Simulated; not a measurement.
Values are calculated unless marked as measured or tabulated.
Tl3+, configuration [Xe] 4f14 5d9.5 6d0.5 (fractional occupations, a model configuration). Level of theory: scalar-relativistic Kohn-Sham, r2SCAN, spin-unpolarised, spherical densities, finite nucleus; meta-GGA in the generalised Kohn-Sham scheme; Fermi nuclear charge, rms radius 5.4759 fm (a radial shooting solver on a logarithmic mesh with Libxc functionals).

Radial electron density D(r) = 4 pi r^2 rho(r):

r (bohr)   D(r) (e/bohr)
0.000849           9.183
0.0009963          11.61
0.001169           14.62
0.001361           18.11
0.001597           22.57
0.001874           27.92
0.002182           33.92
0.002561           41.27
0.003005           49.67
0.003498           58.55
0.004105           68.62
0.004779           78.54
0.005608           88.83
0.006581           98.25
0.007662           105.6
0.008991           110.9
0.01055            113.0
0.01228            112.0
0.01441            108.3
0.01692            103.6
0.01969            100.4
0.02311            101.0
0.02712            107.7
0.03157            119.7
0.03705            135.3
0.04348            148.5
0.05062            153.2
0.0594             147.3
0.0697             133.6
0.08115            122.0
0.09523            120.1
0.1109             129.6
0.1301             141.4
0.1527             140.3
0.1777             122.0
0.2086             95.42
0.2448             80.08
0.2849             83.18
0.3344             93.43
0.3924             92.77
0.4568             76.81
0.5361             53.48
0.6291             35.72
0.7323             27.66
0.8594             24.39
1.009              21.27
1.174              16.73
1.378              11.27
1.617              6.560
1.882              3.433
2.209              1.520
2.572             0.6532
3.018             0.3088
3.541             0.2068
4.123             0.1602
4.838             0.1052
5.677            0.05187
6.609            0.01920
7.756           0.004579
9.102          0.0006986

D(r) has 4 maxima, at r = 0.0108, 0.0502, 0.140, 0.362 bohr, and minima at 0.0210, 0.0900, 0.255 bohr, inside which lie 1.88, 11.01, 29.96 electrons.

Cost: the run behind this took 0.13 s on one thread (processor not recorded).
